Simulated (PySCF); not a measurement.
MgCl₂, SMILES [Cl][Mg][Cl]. Atoms are numbered in the order given.

```xyz
3

Mg     0.0000     0.0000     0.0000
Cl     0.0000     0.0000    -2.1757
Cl     0.0000     0.0000     2.1757
```

The structure is a stationary point at B3LYP-D3(BJ)/def2-TZVP. The isomer is the one that the SMILES or the coordinates give; other isomers of the formula were not compared.

All values below come from PySCF with ωB97X/def2-TZVPD.

Atomic charges (e):

```json
[
 {"atom": "Mg1", "meta-Löwdin": "1.54", "IAO": "1.61"},
 {"atom": "Cl2", "meta-Löwdin": "-0.77", "IAO": "-0.81"},
 {"atom": "Cl3", "meta-Löwdin": "-0.77", "IAO": "-0.81"}
]
```
